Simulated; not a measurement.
Ge2+, configuration [Ne] 3s2 3p5 3d10 4s2 4p1 (not the ground configuration). Method: Dirac Kohn-Sham, BLYP, spin-unpolarised, spherical densities, finite nucleus; open shells fill j = l - 1/2 first; Fermi nuclear charge, rms radius 4.0742 fm; computed with a radial shooting solver on a logarithmic mesh with Libxc functionals.

Normalised radial functions P(r) = r R(r) (large component), r in bohr:

```
   r/bohr * 3s1/2, o 3p1/2, + 4s1/2 (the largest magnitude, 1.42, reaches the edge; | marks zero, & curves that meet)
 0.002035                             o+*
 0.002332                             o+*
 0.002672                             o+*
 0.003061                             o+ *
 0.003479                             o+ *
 0.003986                             o+ *
 0.004566                             o+  *
 0.005232                             o+  *
 0.005946                             o+  *
 0.006812                             o +  *
 0.007805                             o +  *
 0.008942                             |o+   *
  0.01016                             |o+   *
  0.01164                             |o+    *
  0.01334                             |o+    *
  0.01528                             |o +    *
  0.01737                             | o+    *
   0.0199                             | o+    *
   0.0228                             |  &    *
  0.02612                             |  &    *
  0.02969                             |  +o   *
  0.03401                             | +  o *
  0.03897                             | +   &
  0.04464                             | +  * o
  0.05074                             |+ *    o
  0.05813                             +*        o
   0.0666                           *+|          o
  0.07631                        *  + |           o
  0.08672                     *    +  |            o
  0.09936                   *     +   |             o
   0.1138                *        +   |             o
   0.1304               *        +    |            o
   0.1482              *         +    |           o
   0.1698               *         +   |        o
   0.1946                  *       +  |    o
   0.2229                       *   + |o
   0.2533                         o  *+
   0.2903                   o         |  +  *
   0.3325             o               |    +       *
    0.381         o                   |      +           *
    0.433     o                       |       +               *
   0.4961   o                         |       +                  *
   0.5684   o                         |     +                    *
   0.6512     o                       |   +                    *
   0.7401        o                    |+                    *
   0.8479           o              +  |                *
   0.9714                o    +       |            *
    1.113                  +o         |        *
    1.265               +       o     |    *
    1.449             +           o   |  *
     1.66             +             o | *
    1.902              +             o|*
    2.162                +            &
    2.477                   +         &
    2.838                     +       &
    3.251                        +    &
    3.695                          +  &
    4.233                           + &
     4.85                            +&
    5.557                             &
    6.315                             &
    7.235                             &
```

3s1/2: eigenvalue -200.37 eV, 2 radial nodes at r = 0.0607, 0.257 bohr, <r> = 0.619 bohr, 90 % of the charge inside 0.925 bohr. 3p1/2: eigenvalue -150.36 eV, 1 radial node at r = 0.228 bohr, <r> = 0.632 bohr, 90 % of the charge inside 0.969 bohr. 4s1/2: eigenvalue -32.641 eV, 3 radial nodes at r = 0.0605, 0.249, 0.756 bohr, <r> = 1.85 bohr, 90 % of the charge inside 2.72 bohr.

Time and hardware: the calculation behind this took 0.1 s on one thread (processor not recorded).
